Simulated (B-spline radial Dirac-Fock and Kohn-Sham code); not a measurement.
## Compton profile of No

System: neutral nobelium in the configuration [Rn] 5f14 6d1 7s1 (not the ground configuration).

The computed values come from a radial atomic solver: the impulse approximation on relativistic Hartree-Fock (Dirac-Fock) wave functions, averaged over the configuration. pz is in atomic units of momentum; subshell profiles are per electron, for a selection of subshells; open shells are spread over both j values by their weights.

```tsv
pz	J total	J 4p3/2	J 6d3/2	J 7s1/2
0.31	10.98	0.0683	0.730	0.561
0.46	10.13	0.0683	0.460	0.172
0.67	9.364	0.0683	0.216	0.0550
0.98	8.405	0.0682	0.0776	0.0479
1.4	7.231	0.0680	0.0224	0.0195
2.1	5.967	0.0670	0.00323	0.00314
3.1	4.623	0.0630	0.00107	0.00240
4.5	3.042	0.0516	0.000785	0.000619
6.5	2.000	0.0297	0.000171	0.000301
9.6	1.308	0.00861	7.86e-05	8.81e-05
14	0.7191	0.00530	2.96e-05	3.83e-05
20	0.3679	0.00292	6.36e-06	1.09e-05
30	0.1516	0.000433	4.66e-06	3.67e-06
44	0.05816	0.000334	1.14e-06	1.23e-06
64	0.02103	0.000124	< 1e-6	< 1e-6
93	0.007683	2.18e-05	< 1e-6	< 1e-6
140	0.002467	2.14e-06	< 1e-6	< 1e-6
```

Problem. What is the peak value J(0), and which subshell contributes most to it?

Solution. J(0) = 12.49. The 7s1/2 subshell gives the largest part, 14 %.

Mean momentum ⟨p⟩ by subshell (a.u.): 1s1/2 138, 2s1/2 48.9, 2p1/2 62.8, 2p3/2 46.7, 3s1/2 23.7, 3p1/2 28.1, 3p3/2 23.3, 3d3/2 28.0, 3d5/2 26.7, 4s1/2 12.7, 4p1/2 14.4, 4p3/2 12.4, 4d3/2 14.1, 4d5/2 13.5, 4f5/2 15.0, 4f7/2 14.7, 5s1/2 6.63, 5p1/2 7.16, 5p3/2 6.21, 5d3/2 6.40, 5d5/2 6.13, 5f5/2 5.09, 5f7/2 4.90, 6s1/2 2.73, 6p1/2 2.76, 6p3/2 2.14, 6d3/2 0.803, 6d5/2 0.762, 7s1/2 0.600.
